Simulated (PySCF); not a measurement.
Ligands exchanged one at a time, In OCH3-C2H5. Isolated molecules, 0 K electronic values unless said otherwise. One relaxed conformer stands for each flexible species; it need not be the lowest. Strings in code marks are SMILES.

Calculation: PBE-D3(BJ)/def2-TZVP // CAM-B3LYP-D3(BJ)/def2-SVP (PySCF 2.14.0). All candidates: neutral, multiplicity 1. 

```yaml
HOMO–LUMO gap: 3.25 eV
LUMO: -2.81 eV
HOMO: -6.06 eV
```

Question: Which member has these values?
A. `C[CH2][In]([O]C)[O]C`
B. `C[CH2][In]([CH2]C)[O]C`
C. `C[O][In]([O]C)[O]C`
D. `C[CH2][In]([CH2]C)[CH2]C`

Answer: C, `C[O][In]([O]C)[O]C`. The others give `C[CH2][In]([O]C)[O]C`: 3.72 eV, -1.86 eV, -5.58 eV; `C[CH2][In]([CH2]C)[CH2]C`: 3.71 eV, -1.62 eV, -5.33 eV; `C[CH2][In]([CH2]C)[O]C`: 3.84 eV, -1.55 eV, -5.39 eV
